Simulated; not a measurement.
A nudged elastic band was laid between two geometries of AlH3O + GeH4O (11 atoms, charge 0, multiplicity 1).

These are results of an electronic-structure code, RKS revPBE-D4/def2-SVP, not measurements.

```yaml
movable_images: 7
climbing_image: yes
spring: 5.0 eV/Å²
optimiser: quadratic models (default)
start_path: through a guess of the saddle point
force_threshold: 0.03 eV/Å
iteration_limit: 60
end_points: relaxed
```

Initial state:

```xyz
11
Properties=species:S:1:pos:R:3
Ge -0.115 0.012 -0.009
O -0.050 0.016 1.804
H -0.910 -0.239 2.190
H 1.268 0.503 -0.468
H -1.308 0.879 -0.499
H -0.367 -1.461 -0.532
O 1.721 -2.211 1.321
Al 0.365 -3.125 0.719
H 0.678 -4.089 -0.512
H -1.026 -3.141 1.525
H 1.500 -1.515 1.968
```

Final state:

```xyz
11
Properties=species:S:1:pos:R:3
Ge 0.188 -0.403 -0.442
O 0.336 0.299 2.555
H -0.623 0.408 2.697
H 1.503 0.390 -0.266
H -1.080 0.444 -0.175
H 0.110 -1.035 -1.866
O 0.188 -1.794 0.734
Al 0.240 -3.525 0.679
H 0.349 -4.265 -0.732
H 0.166 -4.259 2.092
H 0.380 -0.630 2.231
```

Problem. Which bonds break or form, and what moves?

Solution. Bonds broken: Ge1–O2, O7–H11. Bonds formed: Ge1–O7, O2–H11. AlH3O + GeH4O becomes AlGeH5O + H2O.

Problem. What energy profile does the band end with?

Solution. The run converged. The highest image is number 4 of 0 to 8, 19.8 kcal/mol above the first end and 21.4 kcal/mol above the last; the last end lies 1.7 kcal/mol below the first. A vibrational analysis at the climbing image gives one clearly imaginary mode, 661i cm⁻¹: a first-order saddle point. The orbitals stay closed-shell, which can raise the energy where a bond breaks towards radicals; this wasn't checked here.

```json
{"image": "0", "path coordinate (Å)": "0.00", "energy (kcal/mol)": "0.0", "Ge1–O2 (Å)": "1.81", "O7–H11 (Å)": "0.98", "Ge1–O7 (Å)": "3.17"}
{"image": "1", "path coordinate (Å)": "1.66", "energy (kcal/mol)": "-0.1", "Ge1–O2 (Å)": "1.83", "O7–H11 (Å)": "0.99", "Ge1–O7 (Å)": "3.41"}
{"image": "2", "path coordinate (Å)": "3.32", "energy (kcal/mol)": "0.0", "Ge1–O2 (Å)": "1.83", "O7–H11 (Å)": "0.99", "Ge1–O7 (Å)": "3.31"}
{"image": "3", "path coordinate (Å)": "4.98", "energy (kcal/mol)": "1.0", "Ge1–O2 (Å)": "1.84", "O7–H11 (Å)": "0.99", "Ge1–O7 (Å)": "2.95"}
{"image": "4", "path coordinate (Å)": "6.65", "energy (kcal/mol)": "19.8", "Ge1–O2 (Å)": "2.07", "O7–H11 (Å)": "1.21", "Ge1–O7 (Å)": "2.12"}
{"image": "5", "path coordinate (Å)": "7.18", "energy (kcal/mol)": "10.7", "Ge1–O2 (Å)": "2.38", "O7–H11 (Å)": "1.55", "Ge1–O7 (Å)": "1.92"}
{"image": "6", "path coordinate (Å)": "7.72", "energy (kcal/mol)": "1.7", "Ge1–O2 (Å)": "2.77", "O7–H11 (Å)": "1.75", "Ge1–O7 (Å)": "1.84"}
{"image": "7", "path coordinate (Å)": "8.26", "energy (kcal/mol)": "-1.3", "Ge1–O2 (Å)": "3.04", "O7–H11 (Å)": "1.89", "Ge1–O7 (Å)": "1.82"}
{"image": "8", "path coordinate (Å)": "8.79", "energy (kcal/mol)": "-1.7", "Ge1–O2 (Å)": "3.08", "O7–H11 (Å)": "1.91", "Ge1–O7 (Å)": "1.82"}
```

Problem. What is the geometry of the highest image?

Solution. 
```xyz
11
Properties=species:S:1:pos:R:3
Ge 0.148 -0.110 -0.090
O 0.129 0.160 1.967
H -0.748 0.484 2.251
H 1.653 0.127 -0.342
H -0.661 1.240 -0.198
H -0.519 -0.974 -1.216
O 0.237 -1.914 1.026
Al 0.409 -3.622 0.807
H 0.509 -4.186 -0.683
H 0.442 -4.535 2.118
H 0.158 -1.042 1.867
```

Problem. What are the harmonic wavenumbers there?

Solution. 661i, 72, 89, 120, 129, 322, 438, 503, 551, 568, 582, 595, 718, 767, 812, 826, 887, 925, 989, 1338, 1717, 1876, 1892, 1955, 2001, 2120, 3708 cm⁻¹.

The band took 23 iterations and about 9 core-minutes.

The run took 2.6 min on 4 threads of Intel(R) Xeon(R) Platinum 8375C CPU @ 2.90GHz (Ice Lake) (shared host), peak memory 0.19 GiB.
